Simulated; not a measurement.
[Cu(CN)2F2]2- (CuC2N2F2²⁻). The state is a doublet with charge -2. Geometry B3LYP-D4/def2-SVPD; atoms count from 1.

```xyz
7

Cu    0.333    0.404    0.313
C     0.395   -1.632    0.276
N     0.477   -2.798    0.210
C    -1.184    0.675   -1.019
N    -2.097    0.833   -1.735
F     1.336    1.964   -0.247
F     0.740    0.554    2.202
```

A multiply charged anion in the gas phase is held together partly by the finite basis. The highest occupied level of the charge -2 doublet lies above zero (up to 0.80 eV). Energy differences disagree on whether the electron is bound (positive means bound): 0.93 eV (vertical, to the charge -1 singlet, at PBE0-D4/def2-TZVPD), but -0.10 eV at PBE-D4/def2-TZVPD. No other spin state of charge -2 was run.

Estimate the Mulliken populations from the PBE0/def2-TZVPD orbitals of the program.


```csv
atom,charge (e),spin (α − β),d electrons
Cu1,-0.30,0.69,9.32
C2,0.48,0.09,–
N3,-0.61,0.00,–
C4,0.48,0.09,–
N5,-0.61,0.00,–
F6,-0.72,0.06,–
F7,-0.72,0.06,–
```
Mulliken values and Mayer orders depend strongly on the basis. With diffuse functions, as here, like atoms can get unlike values, and bond orders can come out too low or too high.

Where does the spin sit?

Summed by element: Cu 0.69, C 0.17, N 0.01, F 0.13, of 1 unpaired in all. Largest on single atoms: Cu1 0.69, C2 0.09, C4 0.09.

And the Mayer bond orders between bonded heavy atoms (over 0.3)?

Cu1–C2 0.48 (2.04 Å); Cu1–C4 0.48 (2.04 Å); Cu1–F6 0.46 (1.94 Å); Cu1–F7 0.46 (1.94 Å); C2–N3 2.00 (1.17 Å); C4–N5 2.00 (1.17 Å).
